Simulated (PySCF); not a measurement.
Geometry:
| atom | x (Å) | y (Å) | z (Å) |
| --- | --- | --- | --- |
| C1 | -2.448 | -1.291 | 0.294 |
| C2 | -1.352 | -0.270 | 0.207 |
| C3 | -1.764 | 1.120 | 0.179 |
| N4 | -0.891 | 2.030 | 0.113 |
| C5 | -0.048 | -0.561 | 0.154 |
| Si6 | 1.318 | 0.739 | 0.031 |
| Si7 | 3.286 | -0.495 | -0.046 |
| H8 | -3.021 | -1.156 | 1.212 |
| H9 | -3.135 | -1.181 | -0.545 |
| H10 | -2.042 | -2.299 | 0.282 |
| H11 | -2.845 | 1.308 | 0.218 |
| H12 | -1.229 | 2.988 | 0.096 |
| H13 | 0.236 | -1.605 | 0.177 |
| H14 | 1.192 | 1.504 | -1.213 |
| H15 | 1.338 | 1.584 | 1.228 |
| H16 | 4.472 | 0.332 | 0.200 |
| H17 | 3.546 | -1.155 | -1.332 |
| H18 | 3.379 | -1.585 | 0.937 |

Theory: GFN2-xTB structure, PBE0/pcSseg-1 with gauge-including orbitals, in PySCF 2.14 (rapidly exchanging positions averaged, in vacuum, no relativistic terms, one conformer).

References, each an isolated molecule treated in the same way: 13C (186.93 ppm), 1H (31.72 ppm), 29Si (349.16 ppm) vs TMS; NH3 for 15N (267.73 ppm).

| atoms | nucleus | count | Hirshfeld charge | δ (ppm) |
| --- | --- | --- | --- | --- |
| Si7 | 29Si | 1 | 0.17 | -124.0 |
| H11 | 1H | 1 | 0.05 | 8.39 |
| H12 | 1H | 1 | 0.13 | 11.09 |
| C5 | 13C | 1 | -0.13 | 145.4 |
| Si6 | 29Si | 1 | 0.22 | -89.1 |
| H8/H9/H10 | 1H | 3 | 0.05 | 2.24 |
| H14/H15 | 1H | 2 | -0.08 | ? |
| H13 | 1H | 1 | 0.04 | 6.69 |
| H16/H17/H18 | 1H | 3 | -0.09 | ? |
| N4 | 15N | 1 | -0.15 | 359.5 |
| C3 | 13C | 1 | 0.06 | ? |
| C2 | 13C | 1 | 0.00 | ? |
| C1 | 13C | 1 | -0.12 | 26.9 |

Q: Fill in the missing shifts.

A: 
- C3: 172.8 ppm, carbon bonded to C, N, H
- C2: 151.7 ppm, carbon bonded to 3 C
- H14/H15: 4.79 ppm, hydrogen on a silicon bonded to C, Si
- H16/H17/H18: 3.17 ppm, hydrogen on a silicon bonded to Si

The OH or NH signal is concentration- and solvent-dependent in practice; the value given is the gas-phase one. Shifts are as computed. Against solution values, carbons near 30 ppm lie about +3 ppm off and those near 130 ppm about +5 ppm. Of 1309 compounds with measured shifts, 239 miss one by over three times the rms of a fit or turn the order of signals round; such compounds aren't used in these exercises. Experimental scales use liquid or dissolved standards, which lie at an offset from isolated NH3 (liquid NH3: subtract about 20 ppm). Unscaled 15N shifts of sp2 nitrogen come out 20 to 40 ppm too high even then.

The PBE0/pcSseg-1 NMR shielding run behind this (18 atoms in its input) took 31 s (wall time) on one thread of Arm Neoverse V1, with a peak memory of 0.89 GiB. The host was shared, so the time is rough.
